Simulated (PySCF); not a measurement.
## [Cm(NH3)2]3+: from a saddle point downhill

PySCF 2.14.0, UKS PBE0, Cm Stuttgart RSC 1997 with ECP60, N def2-SVP, H def2-SVP; non-relativistic Hamiltonian with scalar-relativistic core potentials where named; density fitting; no spin-orbit coupling. Relaxed within the symmetry of its start, the geometry (D3d) is

```xyz
9

Cm    0.0000    0.0000    0.0000
N     0.0000    0.0000    2.4708
H     0.8112    0.4683    2.9199
H    -0.8112    0.4683    2.9199
H     0.0000   -0.9367    2.9199
N     0.0000    0.0000   -2.4708
H     0.8112   -0.4683   -2.9199
H    -0.8112   -0.4683   -2.9199
H     0.0000    0.9367   -2.9199
```

and its lowest harmonic modes are -101, -101, 34, 336, 358, 642 cm⁻¹ (negative: unstable). It was moved along the lowest mode and relaxed again.

Problem. Where does it end, and how much lower?

Solution. In C1, 0.508 eV lower, after 31 steps:
```xyz
9

Cm    1.1174    0.6969    0.0004
N    -0.0201   -0.1958    1.9149
H     0.3595    0.1338    2.8258
H    -1.0324    0.0297    1.9925
H    -0.0009   -1.2303    2.0190
N    -0.0166   -0.1966   -1.9140
H     0.6042   -0.6676   -2.6043
H    -0.7507   -0.9104   -1.7363
H    -0.5129    0.5075   -2.4979
```

Problem. How do the contacts change?

Solution. 
```csv
contact,saddle (Å),end (Å)
Cm1–N2 (NH3),2.471,2.399
Cm1–N6 (NH3),2.471,2.398
```


Problem. Is the end a minimum?

Solution. No, 1 of the modes stay unstable (below −25 cm⁻¹); lowest modes -69, 82, 87, 375, 380, 679 cm⁻¹.

Open shells may have lower solutions than the one found.

State: octet.

Time and hardware: 4 timed runs behind this (inputs of 9 atoms) took 42 s to 7.8 min of wall time each, on 4 threads of Intel Xeon 6975P-C (Granite Rapids). The hosts were shared, so the times are rough.
